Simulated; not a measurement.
Input (CCSD(T)/def2-SVPD):

Input:
```yaml
crystal:
  periodic: [false, false, false]
  atoms:
    - {symbol: I, position_ang: [-0.00000000, -0.00000000, -1.66521062]}
    - {symbol: I, position_ang: [0.00000000, 0.00000000, 1.66521062]}
basis:
  gaussian:
    orbitals: def2-SVPD
magnetization: {spin_polarized: false}
correlation: {method: ccsd_t, electrons: outside_noble_gas}
```

End of the output:

```
integrals: 0.06 GiB planned
884 factors; integrals over basis functions are off by at most 1.4e-4 eV
mean field: 0.26 GiB planned
mean field evaluation 1: about -16143.6201 eV, gradient 5.4e0 eV
mean field evaluation 2: about -16143.6535 eV, gradient 5.6e0 eV
mean field evaluation 4: about -16143.8152 eV, gradient 7.1e-1 eV
mean field evaluation 8: about -16143.8187 eV, gradient 1.4e-3 eV
mean field evaluation 16: about -16143.8120 eV, gradient 1.0e0 eV
mean field evaluation 32: about -16140.8589 eV, gradient 4.4e0 eV
mean field -16143.81866955 eV, -593.2743934326 hartree, gradient 1.6e-6 eV, S^2 0.000000; 1 other end points of the search recorded, 0 dependent functions left out; unrestricted orbitals would lower it
determinant -16143.81866955 eV, -593.2743934326 hartree, with singles and doubles -16150.31903420 eV, -593.5132774273 hartree
determinant -16140.98893686 eV, -593.1704026743 hartree, with singles and doubles -16148.47840248 eV, -593.4456354593 hartree
determinant -16143.81866955 eV, -593.2743934326 hartree, with singles and doubles -16150.33093504 eV, -593.5137147753 hartree
18 core orbitals not correlated
reference -16143.81866955 eV, -593.2743934326 hartree; 7, 7 occupied and 45, 45 virtual orbitals, 884 factors
second order -5.80651952 eV of doubles, -0.00000000 eV of singles
coupled cluster: 0.13 GiB planned
cycle   1  -6.51239685 eV  change   -1.3e-4 eV  update   7.8e-4
cycle   2  -6.51249490 eV  change   -9.8e-5 eV  update   5.8e-4
cycle   3  -6.51246989 eV  change    2.5e-5 eV  update   3.1e-4
cycle   4  -6.51242923 eV  change    4.1e-5 eV  update   8.8e-5
cycle   5  -6.51249506 eV  change   -6.6e-5 eV  update   2.5e-5
cycle   6  -6.51252301 eV  change   -2.8e-5 eV  update   7.1e-6
cycle   7  -6.51251959 eV  change    3.4e-6 eV  update   2.1e-6
coupled cluster: 0.13 GiB planned
perturbative correction -0.27912837 eV, -0.0102577786 hartree
Total energy: -16150.61031751 eV, -593.5239818916 hartree
```

This state (charge 0, singlet) is run at the relaxed geometry of the species with charge -1 and multiplicity 2.
